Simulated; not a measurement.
cyclobutene (C₄H₆), singlet, at a GFN2-xTB geometry. Base run: HF/pcseg-1.

The program was given this input:
Input:
```yaml
crystal:
  periodic: [false, false, false]
  atoms:
    - {symbol: C, position_ang: [0.00522404, -0.65803470, 0.81160491]}
    - {symbol: C, position_ang: [0.00258559, 0.67078963, 0.80110802]}
    - {symbol: C, position_ang: [-0.00181609, -0.78077129, -0.68679068]}
    - {symbol: C, position_ang: [-0.00489486, 0.76981077, -0.69903932]}
    - {symbol: H, position_ang: [0.01043100, -1.40624811, 1.58354624]}
    - {symbol: H, position_ang: [0.00479724, 1.43111936, 1.56113280]}
    - {symbol: H, position_ang: [-0.89062366, -1.24422161, -1.11243761]}
    - {symbol: H, position_ang: [0.88461218, -1.24076490, -1.12106160]}
    - {symbol: H, position_ang: [0.87971347, 1.22640274, -1.14055069]}
    - {symbol: H, position_ang: [-0.89552237, 1.22294603, -1.13192670]}
basis:
  gaussian:
    orbitals: pcseg-1.json
hamiltonian:
  xc: hf
```
The basis file holds pcseg-1 in the JSON format of the Basis Set Exchange.

The base run was repeated with changes; each row names its change, and settings that it needs were set with it.

```tsv
change	ΔE vs base (eV)
base	0.00
occupation = up:A1:8 B1:2 B2:5 down:A1:8 B1:2 B2:5	25.74
occupation = up:A1:7 A2:1 B1:2 B2:5 down:A1:7 A2:1 B1:2 B2:5	0.00
occupation = up:A1:8 A2:1 B1:1 B2:5 down:A1:8 A2:1 B1:1 B2:5	18.69
occupation = up:A1:6 A2:1 B1:2 B2:6 down:A1:6 A2:1 B1:2 B2:6	25.05
occupation = up:A1:7 B1:2 B2:6 down:A1:7 B1:2 B2:6	28.00
symmetry_tolerance_ang = 0.01	0.00
```
